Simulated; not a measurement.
# Which isomer of C2H7BGe gives these data?

These gas-phase data were calculated for one isomer of C2H7BGe at B3LYP-D3(BJ)/def2-SVP (harmonic, unscaled wavenumbers; equilibrium rotational constants with average atomic masses):

| Quantity | Value |
| --- | --- |
| rotational constants | 10.6, 2.272, 2.046 GHz |
| all wavenumbers above 1500 cm⁻¹ | 3106, 3092, 3067, 3037, 3001, 2551, 1849 |

Candidates:

(1) `CB[CH2][GeH]`, a singlet
(2) `C[B](C)[GeH]`, a singlet
(3) `B[CH2][Ge][CH3]`, a singlet

Task: Assign the data to one candidate and say why.

Result: Candidate (1). The band at 2551 cm⁻¹ lies where the B–H stretch is expected; (2) has no mode between 2350 and 2900 cm⁻¹. 1 mode lies between 2350 and 2900 cm⁻¹, one for each B–H bond, while (3) has 2.

The same quantities for all candidates:

|  | rotational constants (GHz) | wavenumbers above 1500 cm⁻¹ | E above the lowest, B3LYP-D3(BJ)/def2-SVP (kcal/mol) |
| --- | --- | --- | --- |
| (1) | 10.6, 2.272, 2.046 | 3106, 3092, 3067, 3037, 3001, 2551, 1849 | 0.0 |
| (2) | 7.378, 2.456, 1.922 | 3100, 3094, 3069, 3063, 2999, 2993, 1852 | 5.0 |
| (3) | 6.696, 3.649, 2.614 | 3135, 3131, 3094, 3007, 3000, 2622, 2542 | 6.0 |

Each candidate is one conformer. Programs: an electronic-structure code.

Cost: 6 timed runs behind this (inputs of 11 atoms) took 2.2 to 9.3 min of wall time each (median 5.2 min), on 2 threads of AMD EPYC (Zen 3). Launch command: `dft run input.yaml --threads 2 --pin off --max-ram 4350MiB --events-out events.jsonl --progress --plain --runs-dir runs`. The hosts were shared, so the times are rough. The program was a development build.
